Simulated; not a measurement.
The numbers below are computed, except where a source is named.
Neutral curium, configuration [Rn] 5f7 6d1 7s2. Code: a radial shooting solver on a logarithmic mesh with Libxc functionals. Model: non-relativistic Kohn-Sham, LDA (Slater exchange, Perdew-Wang correlation), spin-unpolarised, spherical densities, point nucleus; relativity is left out, which matters for an element this heavy.

Unscreened Slater integrals over Kohn-Sham orbitals (hartree).

| integral | value |
|---|---|
| F0(7s,7s) | 0.20214 |
| F0(7s,6d) | 0.23540 |
| G2(7s,6d) | 0.065856 |
| F0(7s,5f) | 0.26110 |
| G3(7s,5f) | 0.0090245 |
| F0(7s,6p) | 0.25246 |
| G1(7s,6p) | 0.015752 |
| F0(6d,6d) | 0.32187 |
| F2(6d,6d) | 0.16455 |
| F4(6d,6d) | 0.10747 |
| F0(6d,5f) | 0.41263 |
| F2(6d,5f) | 0.11816 |
| F4(6d,5f) | 0.059236 |
| G1(6d,5f) | 0.055996 |
| G3(6d,5f) | 0.043749 |
| G5(6d,5f) | 0.033434 |
| F0(6d,6p) | 0.38367 |
| F2(6d,6p) | 0.17935 |
| G1(6d,6p) | 0.20255 |
| G3(6d,6p) | 0.12533 |
| F0(5f,5f) | 0.81346 |
| F2(5f,5f) | 0.40580 |
| F4(5f,5f) | 0.26558 |
| F6(5f,5f) | 0.19523 |
| F0(5f,6p) | 0.58991 |
| F2(5f,6p) | 0.24097 |
| G2(5f,6p) | 0.13607 |
| G4(5f,6p) | 0.10351 |
| F0(6p,6p) | 0.50618 |
| F2(6p,6p) | 0.27647 |

Derived for the open shells (J is the average intra-shell exchange parameter used in DFT+U). 5f: F4/F2 = 0.654, F6/F2 = 0.481, J = (286 F2 + 195 F4 + 250 F6)/6435 = 0.03367 hartree. 6d: Racah B = F2/49 - 5 F4/441 = 0.002140 hartree, C = 35 F4/441 = 0.008529 hartree, C/B = 3.99, F4/F2 = 0.653, J = (F2 + F4)/14 = 0.01943 hartree.

The run behind this took 0.14 s on one thread (processor not recorded).
